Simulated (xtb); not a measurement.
lithium hydride (HLi), singlet, at a GFN2-xTB geometry (such geometries of metal compounds can be far from the true shape); GFN2-xTB in xtb 6.7.1.

A correct input:

xtb was given this input:
```
$ xtb mol.xyz --gfn 2 --chrg 0 --uhf 0 --json

# file mol.xyz
2

Li    -0.00000000    -0.00000000    -0.34356182
H      0.00000000     0.00000000     1.03068545
```

It converges to -0.78380 Eh.

Edit:
```diff
 # file mol.xyz
-2
+3
+H     0.00000000    0.00000000    1.03068545
```

### Question
What happens when this is run?

### Answer
The line of atom 2 was pasted twice. The program stops before any SCF cycle: `-1- Found *very* short distance of  0.000E+00 for H2-H3`.

Edit:
```diff
-H      0.00000000     0.00000000     1.03068545
+Hh     0.00000000    0.00000000    1.03068545
```

### Question
What does the program do after this edit?

### Answer
The element symbol of atom 2 was typed as Hh. The program stops before any SCF cycle: `-1- Error: Cannot map symbol to atomic number`.

Edit:
```diff
-$ xtb mol.xyz --gfn 2 --chrg 0 --uhf 0 --json
+$ xtb mol.xyz --gfn 2 --chrg 0 --uhf 1 --json
```

### Question
Predict the outcome of the edited job.

### Answer
--uhf was given the multiplicity, not the number of unpaired electrons. The program accepts it and gives the same energy as the correct input, -0.78380 Eh, so here the slip does no harm.

Edit:
```diff
-$ xtb mol.xyz --gfn 2 --chrg 0 --uhf 0 --json
+$ xtb mol.xyz --gfn 2 --chrg 0 --uhf 0 --alpb eter --json
```

### Question
Predict the outcome of the edited job.

### Answer
The solvent name is misspelt. The program stops before any SCF cycle: `-1- solv_model_loadInternalParam: solvent: 'eter' is not parametrized`.
